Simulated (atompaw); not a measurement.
# Pseudopotential generation for silver (Ag): PAW (atompaw), LDA (PW92), scalar-relativistic.

* Element: Ag
* Generator: atompaw 4.2.0.5
* Type: PAW
* Functional: LDA (PW92)
* Relativity: scalar-relativistic
* Frozen core: [Ar] 3d10
* Valence charge: 19
* Reference configuration: 4s2 4p6 4d10 5s1 5p0
* Partial waves: 4s (bound): rc 1.55 bohr; 5s (bound): rc 1.35 bohr; 4p (bound): rc 1.60 bohr; 5p (bound, empty): rc 1.85 bohr; 4d (bound): rc 1.25 bohr; 4d channel at 2.9 Ry: rc 1.25 bohr
* Local potential: ultrasoft scheme with l = 3 at 0 Ry, radius 1.35 bohr
* Core correction: smooth core density matched at 1.80 bohr
* Augmentation charge: besselshape compensation charge, radius 1.50 bohr; PAW radius 1.85 bohr; waves and projectors: custom rrkj gramschmidtortho

All-electron outer shells of the reference configuration (LDA (PW92), scalar-relativistic, ld1.x):

| shell | level (eV) | outermost node (bohr) | outermost maximum (bohr) |
| --- | --- | --- | --- |
| 3p | -557.21 | 0.15 | 0.32 |
| 3d | -358.89 | – | 0.27 |
| 4s | -95.08 | 0.44 | 0.82 |
| 4p | -58.67 | 0.44 | 0.87 |
| 4d | -7.66 | 0.43 | 1.04 |
| 5s | -4.71 | 1.11 | 2.49 |
| 5p | -0.84 | 1.25 | 3.67 |

Question: Does the generator finish with these settings?

Answer: No. atompaw 4.2.0.5 stopped with "atompaw: The overlap operator has at least one negative eigenvalue!": the overlap operator built from these waves and projectors is not positive definite.

The atompaw run behind this lasted 3.6 s of wall time on one thread (processor not recorded).
